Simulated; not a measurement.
Task: Charge is removed step by step from the 5p down level of Hf3+, starting from [Kr] 4d10 4f14 5s2 5p(up 3, down 3) 5d1. Calculated with a radial shooting solver on a logarithmic mesh with Libxc functionals: scalar-relativistic Kohn-Sham, PBEsol, spin-polarised, spherical densities, finite nucleus; open shells are filled with parallel spins first (spin-orbit coupling, left out, can overturn this in heavy ions); Fermi nuclear charge, rms radius 5.347 fm. At the starting occupation the eigenvalue is -62.211 eV. Estimate the energy to remove one whole electron from this level, the eigenvalue at the end, and how far E(n) bends from a straight line.

Result: Delta-SCF 69.508 eV; final eigenvalue -77.026 eV; the deviation from the straight line is -1.852 eV at 0.5 electron removed, the largest on the grid computed. Slater's transition state (half an electron removed) gives 69.532 eV. Integrating minus the eigenvalue over the occupation (Janak's theorem) gives 69.561 eV. In this scalar-relativistic scheme the density is built from large components alone, so the theorem holds only approximately. The mean slope of the eigenvalue, de/dn, is 14.8 eV per electron.

Timing: 9 timed runs behind this needed 0.37 to 0.38 s of wall time each (median 0.37 s), on one thread (processor not recorded).
